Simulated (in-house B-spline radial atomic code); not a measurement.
RPA and G0W0 for Ra⁵⁺, [Xe] 4f14 5d10 6s2 6p3, highest spin, as one setting changes: the highest l of the empty states. Start: Hartree-Fock. A dash marks a level of low quasi-particle weight. Computed with an all-electron radial atomic-structure program (B-spline basis): all electrons, scalar-relativistic (spin-free one-electron X2C), finite nucleus, each spin shell either full or empty, empty states to the listed l with an (l + 1/2)⁻⁴ tail; G0W0 by contour deformation at full frequency.

Without the two-electron picture change, the correlation of inner shells comes somewhat too large for so heavy an element.

Spin-orbit coupling, left out, splits p levels strongly here.

| highest l of the empty states | RPA summed (Eh) | RPA extrapolated (Eh) | G0W0 level (eV) |
| --- | --- | --- | --- |
| 5 | -6.1068 | -7.2123 | 6p up -69.23 |
| 6 | ? | ? | ? |
| 7 | -6.7427 | -7.2029 | 6p up -69.22 |
| 8 | -6.8718 | -7.178 | 6p up -69.22 |
| 9 | -6.9486 | -7.1562 | 6p up -69.22 |
| 10 | ? | ? | ? |
| 11 | -7.0272 | -7.1306 | 6p up -69.21 |

Q: What belongs in the row for 6?

A: RPA summed (Eh): -6.5176; RPA extrapolated (Eh): -7.223; G0W0 level (eV): 6p up -69.23.

Q: What belongs in the row for 10?

A: RPA summed (Eh): -6.9964; RPA extrapolated (Eh): -7.1413; G0W0 level (eV): 6p up -69.21.

Cost: 7 timed runs behind this took 8.4 to 16 s of wall time each (median 12 s), on one thread (processor not recorded).
